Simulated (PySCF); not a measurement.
All values below come from B3LYP-D3(BJ)/def2-TZVP // r2SCAN-D4/def2-SVP (PySCF 2.14.0). Isolated molecules, 0 K electronic values unless said otherwise. One relaxed conformer stands for a flexible species; it need not be the lowest. B3LYP has the VWN-RPA correlation part, as in Gaussian. 

Reference species: [Hf(F)3(OCH3)] (neutral, multiplicity 1).

```yaml
HOMO–LUMO gap: 7.98 eV
mean_distance_from_the_central_atom_to_its_bonded_neighbours: 1.917 Å
```

Changed species: [Hf(F)4] (0 of 4 F replaced by OCH3; the reference has 1 of 4 F replaced by OCH3).

Question: What does the change do to the HOMO–LUMO gap and mean distance from the central atom to its bonded neighbours?

Answer: the HOMO–LUMO gap goes up by 2.56 eV, to 10.54 eV; the mean distance from the central atom to its bonded neighbours decreases by 0.009 Å, to 1.908 Å.
